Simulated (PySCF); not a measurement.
Some computed properties have been withheld. Give your best values.

Compound: C6H8OSSi.
SMILES: `c1sc(/C=C\O[SiH3])cc1`

Conformer (atom-mapped SMILES and torsion angles): `[SiH3:1][O:2]/[CH:3]=[CH:4]\[c:5]1[cH:6][cH:7][cH:8][s:9]1`: Si1–O2–C3–C4 -179°, C3–C4–C5–C6 180°.

```json
{"property": "point group", "level": "PBE0-D3(BJ)/def2-SVP", "value": "?"}
{"property": "rotational constants A, B, C", "level": "PBE0-D3(BJ)/def2-SVP", "value": "3.147, 0.639, 0.535 GHz"}
{"property": "dipole moment", "level": "B3LYP/def2-SVPD", "value": "1.32 D"}
{"property": "HOMO energy", "level": "B3LYP/def2-SVPD", "value": "-5.64 eV"}
{"property": "LUMO energy", "level": "B3LYP/def2-SVPD", "value": "-1.07 eV"}
{"property": "lowest singlet excitation", "level": "TDDFT B3LYP/def2-SVPD", "value": "?"}
{"property": "lowest triplet excitation (Tamm–Dancoff)", "level": "TDA B3LYP/def2-SVPD", "value": "2.79 eV"}
{"property": "static isotropic polarisability", "level": "B3LYP/def2-SVPD", "value": "128.5 au"}
{"property": "vertical ionisation energy", "level": "ΔSCF B3LYP/def2-SVPD", "value": "?"}
{"property": "electronic spatial extent ⟨r²⟩ about the centre of nuclear charge", "level": "B3LYP/def2-SVPD", "value": "2038 bohr²"}
{"property": "13C chemical shifts (computed TMS as zero) by class", "level": "GIAO KT2/pcSseg-1", "value": "135.4 (1 C), 133.7 (1 C), 120.7 (1 C), 119.5 (1 C), 118.2 (1 C), 104.4 (1 C) ppm"}
{"property": "1H chemical shifts (computed TMS as zero) by class", "level": "GIAO KT2/pcSseg-1", "value": "6.82 (1 H), 6.79 (1 H), 6.73 (1 H), 6.29 (1 H), 5.75 (1 H), 5.19 (3 H) ppm"}
{"property": "isotropic shieldings of nuclei other than C and H, by class", "level": "GIAO KT2/pcSseg-1", "value": "222 (1 O), 389 (1 Si), 295 (1 S) ppm"}
```

The electronic properties come from PySCF, for the isolated species, density fitting. Geometry: PBE0-D3(BJ)/def2-SVP, one conformer, isolated molecule.

(1) Give the vertical ionisation energy.

(2) The lowest singlet excitation?

(3) What is the point group?

Results:

(1) 7.47 eV.

(2) 4.41 eV (281 nm, f = 0.417).

(3) Cs.

With B = h/(8π²I), that is 505.379 GHz u Å² over I, the principal moments of inertia are 160.6, 790.8 and 945.4 u Å² (most abundant isotopes); the inertial defect Ic − Ia − Ib is -6.0 u Å² (zero for a rigid planar frame, negative otherwise). The rotational constants make it an asymmetric top with κ = (2B − A − C)/(A − C) = -0.92, nearer the prolate limit (−1). The 10 singlets span 4.41 to 6.04 eV, and their oscillator strengths add up to 0.55. In atomic units the dipole is 0.52 e·bohr (1 au = 2.5417 D).

Wall times with 17 atoms in the input: KT2/pcSseg-1 NMR shielding, 55 s; TDDFT B3LYP/def2-SVPD, 3 min; PBE0-D3(BJ)/def2-SVP geometry optimisation, 3.2 min. They ran on one thread of Arm Neoverse V1. Each time covers all that its run computed. The hosts were shared with other jobs, which can slow a run.
